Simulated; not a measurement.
`[F][Ga]([F])[SeH]` and `C=[CH][Ga]([F])[F]` differ in one atom or group.

PBE0-D4/def2-TZVP geometries, multiplicity 1. Each molecule was computed in one conformer, which needn't be the lowest.

Scalar relativity is left out up to krypton. Spin–orbit coupling is left out; it splits and shifts lone-pair levels of the heavy atoms by tenths of an eV.

| property | `[F][Ga]([F])[SeH]` |
| --- | --- |
| size of the dipole moment (B3LYP/def2-TZVPP) / D | 2.56 |
| LUMO energy (ωB97M-V/def2-TZVPP) / eV | 0.15 |
| HOMO energy (ωB97M-V/def2-TZVPP) / eV | -10.32 |
| HOMO energy (B3LYP/def2-TZVPP) / eV | -7.93 |
| zero-point energy (PBE0-D4/def2-TZVP) / kJ/mol | 32.8 |
| HOMO–LUMO gap (PBE0/def2-TZVPP) / eV | 6.42 |

Task: Give the same properties after the change, and the shifts. (Best estimate.)

Result: the program gave:
```csv
property,`C=[CH][Ga]([F])[F]`,shift
size of the dipole moment (B3LYP/def2-TZVPP) / D,3.72,1.16
LUMO energy (ωB97M-V/def2-TZVPP) / eV,0.23,0.08
HOMO energy (ωB97M-V/def2-TZVPP) / eV,-11.20,-0.88
HOMO energy (B3LYP/def2-TZVPP) / eV,-8.71,-0.78
zero-point energy (PBE0-D4/def2-TZVP) / kJ/mol,121.6,88.8
HOMO–LUMO gap (PBE0/def2-TZVPP) / eV,7.22,0.80
```

The zero-point energy changes by 88.8 kJ/mol with +9 modes. Dipoles are sizes alone; their direction can turn.

B3LYP here is the variant with VWN-RPA as its local correlation; programs differ in this.

Positive LUMOs are unbound, so they and the gaps depend on the basis.

Wall-clock times of runs on species here (5 to 8 atoms): PBE0-D4/def2-TZVPP single point (2 runs), 1.3 to 3.5 s each; B97M-V/def2-TZVPP single point (2 runs), 2.7 to 8 s each; PBE0-D4/def2-TZVP relaxation (2 runs), 14 to 36 s each; PBE0-D4/def2-TZVP vibrational analysis (2 runs), 58 s to 2.5 min each. They ran on 2 to 4 threads of AMD EPYC 7R13 or Intel Xeon 6975P-C. The hosts were shared, and the program was a development build.
